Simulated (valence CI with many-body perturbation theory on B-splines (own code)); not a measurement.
Forbidden lines of Ds XXX

Computed by configuration interaction combined with many-body perturbation theory (CI+MBPT): three valence electrons over a frozen Dirac-Fock core [Xe] 4f14 5d10, a basis of 7 s, 7 p, 7 d, 7 f, 4 g, 2 h functions for each j, with the one-electron correlation potential Σ1 (screened to all orders), the two-electron term Σ2, the three-electron term Σ3, Breit, model QED; selected single and double excitations, second order for the rest, scaled by the run's own slope (own B-spline code, finite nucleus).

No measured spectrum was set against this ion. As an estimate, large intervals hold to a few tenths of a per cent, small ones and those within an open d or f shell to about a per cent. Excitations out of the core, of the other parity, are not computed and may begin above about 154 eV (a cautious bound); beyond it only levels of the ground parity were kept, without lifetimes. The start configuration was taken from a lighter ion of the sequence.

Lines 1 to 50 of 120 in falling wavelength, among levels below 153.69 eV, chosen from the decays that carry over 1 % of a level's rate. Wavelengths and rates use the calculated energies. Electric multipoles are in the length gauge, E1 and E2 with the static RPA response of the core. Weak lines are less certain than strong ones. Lines between different terms over intervals too small for the method are left out, as are lines whose strength nearly cancels. Where a level lies close to another of its J and parity, the split of strength between their lines is uncertain.

Levels are named by their leading jj configuration (3d3/2^4 stands for four electrons in 3d with j = 3/2), which in mixed levels can hold well under half, so a name can repeat and another be missing. Letters in brackets count levels of one name in rising energy.

| λ vac (Å) | Upper | Lower | Type | A (s⁻¹) | Branch % |
| --- | --- | --- | --- | --- | --- |
| 9200 | (5f5/2^2 5f7/2) J=7/2 [a] | (5f5/2^2 5f7/2) J=9/2 [a] | M1 | 1.80e+01 | 2.3 |
| 7518 | (5f5/2^2 5f7/2) J=15/2 | (5f5/2^2 5f7/2) J=13/2 | M1 | 2.31e+01 | 100.0 |
| 6096 | (5f5/2^3) J=5/2 | (5f5/2^3) J=3/2 | M1 | 4.41e+00 | 89.2 |
| 5534 | (5f5/2^2 5f7/2) J=9/2 [b] | (5f5/2^2 5f7/2) J=7/2 [b] | M1 | 9.03e+01 | 14.7 |
| 4796 | (5f5/2^2 5f7/2) J=1/2 | (5f5/2^2 5f7/2) J=3/2 [a] | M1 | 5.84e+01 | 2.4 |
| 4749 | (5f5/2^2 5f7/2) J=3/2 [b] | (5f5/2^2 5f7/2) J=3/2 [a] | M1 | 8.11e+01 | 7.2 |
| 4638 | (5f5/2^2 5f7/2) J=3/2 [b] | (5f5/2^2 5f7/2) J=5/2 [a] | M1 | 2.63e+01 | 2.3 |
| 4354 | (5f5/2 5f7/2^2) J=11/2 [b] | (5f5/2 5f7/2^2) J=9/2 [a] | M1 | 7.47e+01 | 1.2 |
| 4330 | (5f5/2^2 5f7/2) J=13/2 | (5f5/2^2 5f7/2) J=11/2 [a] | M1 | 2.26e+02 | 99.8 |
| 4325 | (5f5/2^2 5f7/2) J=11/2 [b] | (5f5/2^2 5f7/2) J=13/2 | M1 | 1.94e+01 | 5.5 |
| 3736 | (5f5/2 5f7/2^2) J=17/2 | (5f5/2 5f7/2^2) J=15/2 | M1 | 1.08e+02 | 5.1 |
| 3156 | (5f5/2^2 5f7/2) J=11/2 [b] | (5f5/2^2 5f7/2) J=9/2 [a] | M1 | 6.65e+01 | 19.1 |
| 2861 | (5f5/2^2 5f7/2) J=5/2 [a] | (5f5/2^3) J=5/2 | M1 | 1.73e+02 | 6.9 |
| 2821 | (5f5/2^2 5f7/2) J=3/2 [a] | (5f5/2^3) J=5/2 | M1 | 9.62e+01 | 4.2 |
| 2798 | (5f5/2 5f7/2^2) J=7/2 [b] | (5f5/2^2 5f7/2) J=7/2 [c] | M1 | 3.48e+02 | 2.6 |
| 2758 | (5f5/2^2 5f7/2) J=7/2 [c] | (5f5/2^2 5f7/2) J=9/2 [b] | M1 | 6.94e+01 | 1.1 |
| 2680 | (5f5/2^2 5f7/2) J=7/2 [a] | (5f5/2^3) J=5/2 | M1 | 4.97e+01 | 6.3 |
| 2633 | (5f5/2 5f7/2^2) J=11/2 [a] | (5f5/2^2 5f7/2) J=11/2 [b] | M1 | 1.56e+02 | 3.8 |
| 2549 | (5f5/2^2 5f7/2) J=9/2 [b] | (5f5/2^2 5f7/2) J=9/2 [a] | M1 | 1.22e+02 | 19.8 |
| 2543 | (5f5/2 5f7/2^2) J=13/2 [b] | (5f5/2 5f7/2^2) J=13/2 [a] | M1 | 8.79e+01 | 3.7 |
| 2389 | (5f5/2^3) J=5/2 | (5f5/2^3) J=9/2 | E2 | 5.25e-01 | 10.6 |
| 2358 | (5f5/2 5f7/2^2) J=3/2 [a] | (5f5/2^2 5f7/2) J=5/2 [b] | M1 | 3.35e+02 | 3.8 |
| 2338 | (5f5/2 5f7/2^2) J=9/2 [b] | (5f5/2^2 5f7/2) J=9/2 [b] | M1 | 9.20e+02 | 8.4 |
| 2311 | (5f5/2 5f7/2^2) J=13/2 [a] | (5f5/2^2 5f7/2) J=13/2 | M1 | 6.33e+02 | 8.0 |
| 2280 | (5f5/2 5f7/2^2) J=7/2 [b] | (5f5/2 5f7/2^2) J=7/2 [a] | M1 | 1.98e+02 | 1.5 |
| 2236 | (5f5/2 5f7/2 6s) J=7/2 [a] | (5f5/2^2 6s) J=5/2 | M1 | 1.57e+03 | 2.1 |
| 2182 | (5f5/2^2 5f7/2) J=7/2 [c] | (5f5/2^2 5f7/2) J=5/2 [b] | M1 | 7.97e+02 | 13.0 |
| 2164 | (5f5/2 5f7/2^2) J=7/2 [a] | (5f5/2^2 5f7/2) J=7/2 [b] | M1 | 2.11e+02 | 2.3 |
| 2164 | (5f5/2^2 5f7/2) J=11/2 [b] | (5f5/2^2 5f7/2) J=11/2 [a] | M1 | 5.39e+01 | 15.4 |
| 2158 | (5f5/2 5f7/2^2) J=15/2 | (5f5/2^2 5f7/2) J=15/2 | M1 | 1.47e+03 | 41.1 |
| 2101 | (5f5/2^2 5f7/2) J=7/2 [b] | (5f5/2^3) J=5/2 | M1 | 2.85e+03 | 97.2 |
| 2081 | (5f5/2 5f7/2^2) J=9/2 [c] | (5f5/2 5f7/2^2) J=7/2 [a] | M1 | 6.23e+02 | 5.4 |
| 2069 | (5f5/2 5f7/2^2) J=11/2 [b] | (5f5/2^2 5f7/2) J=9/2 [b] | M1 | 6.20e+02 | 9.8 |
| 1984 | (5f5/2 5f7/2^2) J=5/2 [a] | (5f5/2^2 5f7/2) J=3/2 [b] | M1 | 4.18e+02 | 6.0 |
| 1968 | (5f5/2 5f7/2^2) J=9/2 [c] | (5f5/2 5f7/2^2) J=9/2 [a] | M1 | 2.82e+02 | 2.4 |
| 1947 | (5f5/2^2 5f7/2) J=5/2 [a] | (5f5/2^3) J=3/2 | M1 | 2.32e+03 | 93.0 |
| 1928 | (5f5/2^2 5f7/2) J=3/2 [a] | (5f5/2^3) J=3/2 | M1 | 2.17e+03 | 95.8 |
| 1884 | (5f5/2 5f7/2 6s) J=11/2 [a] | (5f5/2^2 6s) J=9/2 | M1 | 3.92e+03 | 20.2 |
| 1870 | (5f7/2^3) J=9/2 | (5f5/2 5f7/2^2) J=9/2 [b] | M1 | 6.76e+02 | 2.5 |
| 1861 | (5f5/2 5f7/2^2) J=9/2 [a] | (5f5/2^2 5f7/2) J=7/2 [a] | M1 | 1.53e+03 | 18.7 |
| 1860 | (5f5/2^2 5f7/2) J=11/2 [a] | (5f5/2^3) J=9/2 | M1 | 4.79e+03 | 100.0 |
| 1860 | (5f5/2^2 5f7/2) J=9/2 [b] | (5f5/2^2 5f7/2) J=11/2 [a] | M1 | 1.65e+01 | 2.7 |
| 1841 | (5f5/2^2 5f7/2) J=7/2 [c] | (5f5/2^2 5f7/2) J=7/2 [b] | M1 | 3.19e+02 | 5.2 |
| 1803 | (5f7/2^3) J=15/2 | (5f5/2 5f7/2^2) J=15/2 | M1 | 2.19e+03 | 25.8 |
| 1790 | (5f5/2 5f7/2^2) J=11/2 [b] | (5f5/2^2 5f7/2) J=11/2 [b] | M1 | 2.02e+03 | 31.7 |
| 1783 | (5f5/2^2 5f7/2) J=5/2 [b] | (5f5/2^3) J=5/2 | M1 | 1.64e+03 | 53.5 |
| 1770 | (5f5/2 5f7/2^2) J=7/2 [a] | (5f5/2^2 5f7/2) J=7/2 [a] | M1 | 1.17e+03 | 12.6 |
| 1770 | (5f5/2^2 5f7/2) J=3/2 [b] | (5f5/2^3) J=5/2 | M1 | 9.64e+02 | 85.1 |
| 1763 | (5f5/2 5f7/2^2) J=1/2 | (5f5/2^2 5f7/2) J=3/2 [b] | M1 | 2.99e+03 | 53.0 |
| 1756 | (5f5/2 5f7/2^2) J=1/2 | (5f5/2^2 5f7/2) J=1/2 | M1 | 3.89e+02 | 6.9 |

Timing: the run behind this took 95 s on one thread of Intel Xeon at 2.3 GHz. The host was shared, so the time is rough.
